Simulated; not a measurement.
Ionisation ladder of xenon, from Xe22+ to Xe43+. Each ion is in the ground configuration listed by NIST, and IE = E(next ion) - E(this ion). All-electron calculation, scalar-relativistic Kohn-Sham, PBE, spin-polarised, spherical densities, finite nucleus; open shells are filled with parallel spins first (spin-orbit coupling, left out, can overturn this in heavy ions); Fermi nuclear charge, rms radius 4.7859 fm. Program: a radial shooting solver on a logarithmic mesh with Libxc functionals.

| species | configuration | E (hartree) | IE, Delta-SCF (eV) | -e(HOMO) (eV) | HOMO | <r> HOMO (bohr) | IE, NIST (eV) | kind | error (eV) |
|---|---|---|---|---|---|---|---|---|---|
| Xe22+ | [Ar] 3d10 4s2 4p2 | -7231.12171 | 693.45 | 677.16 | 4p up | 0.659 | 700 | theory | -6.5 |
| Xe23+ | [Ar] 3d10 4s2 4p1 | -7205.63782 | 726.29 | 710.16 | 4p up | 0.653 | 736 | theory | -9.7 |
| Xe24+ | [Ar] 3d10 4s2 | -7178.94718 | 824.10 | 807.49 | 4s | 0.631 | 818 | theory | +6.1 |
| Xe25+ | [Ar] 3d10 4s1 | -7148.66197 | 862.13 | 845.28 | 4s up | 0.625 | 857.0 | semi-emp. | +5.1 |
| Xe26+ | [Ar] 3d10 | -7116.97936 | 1498.8 | 1459.9 | 3d | 0.272 | 1493 | theory | +5.8 |
| Xe27+ | [Ar] 3d9 | -7061.89800 | 1578.7 | 1539.1 | 3d down | 0.269 | 1571 | theory | +7.7 |
| Xe28+ | [Ar] 3d8 | -7003.88337 | 1659.7 | 1619.5 | 3d down | 0.265 | 1653 | theory | +6.7 |
| Xe29+ | [Ar] 3d7 | -6942.89109 | 1741.8 | 1701.1 | 3d down | 0.262 | 1742 | theory | -0.2 |
| Xe30+ | [Ar] 3d6 | -6878.88079 | 1824.9 | 1783.8 | 3d down | 0.260 | 1826 | theory | -1.1 |
| Xe31+ | [Ar] 3d5 | -6811.81748 | 1933.8 | 1890.8 | 3d up | 0.255 | 1919 | theory | +14.8 |
| Xe32+ | [Ar] 3d4 | -6740.75250 | 2021.7 | 1978.1 | 3d up | 0.253 | 2023 | theory | -1.3 |
| Xe33+ | [Ar] 3d3 | -6666.45572 | 2110.8 | 2066.7 | 3d up | 0.250 | 2113 | theory | -2.2 |
| Xe34+ | [Ar] 3d2 | -6588.88527 | 2200.9 | 2156.3 | 3d up | 0.247 | 2209 | theory | -8.1 |
| Xe35+ | [Ar] 3d1 | -6508.00353 | 2291.9 | 2246.9 | 3d up | 0.245 | 2300 | theory | -8.1 |
| Xe36+ | [Ar] | -6423.77880 | 2583.5 | 2544.0 | 3p | 0.273 | 2556 | theory | +27.5 |
| Xe37+ | [Ne] 3s2 3p5 | -6328.83799 | 2664.1 | 2624.8 | 3p down | 0.271 | 2637 | theory | +27.1 |
| Xe38+ | [Ne] 3s2 3p4 | -6230.93384 | 2743.7 | 2705.1 | 3p down | 0.270 | 2726 | theory | +17.7 |
| Xe39+ | [Ne] 3s2 3p3 | -6130.10492 | 2849.6 | 2808.7 | 3p up | 0.267 | 2811 | theory | +38.6 |
| Xe40+ | [Ne] 3s2 3p2 | -6025.38343 | 2932.9 | 2892.2 | 3p up | 0.266 | 2975 | theory | -42.1 |
| Xe41+ | [Ne] 3s2 3p1 | -5917.60009 | 3015.1 | 2975.1 | 3p up | 0.264 | 3068 | theory | -52.9 |
| Xe42+ | [Ne] 3s2 | -5806.79710 | 3253.1 | 3216.1 | 3s | 0.271 | 3243 | theory | +10.1 |
| Xe43+ | [Ne] 3s1 | -5687.24936 | 3342.6 | 3305.3 | 3s up | 0.270 | 3333.8 | semi-emp. | +8.8 |

Reference values: NIST Atomic Spectra Database (exp. = measured, semi-emp. = semi-empirical, theory = theoretical value adopted there). The ionisation energy per charge of the ion left behind rises most, in proportion, at Xe26+ ([Ar] 3d10), from 33.159 to 55.513 eV. Open shells are spherical and high-spin; term and fine-structure splittings are not resolved. Spin-orbit splitting is averaged out at the scalar-relativistic level.

Timing: 23 timed runs behind this took 0.08 to 0.17 s of wall time each (median 0.13 s), on one thread (processor not recorded).
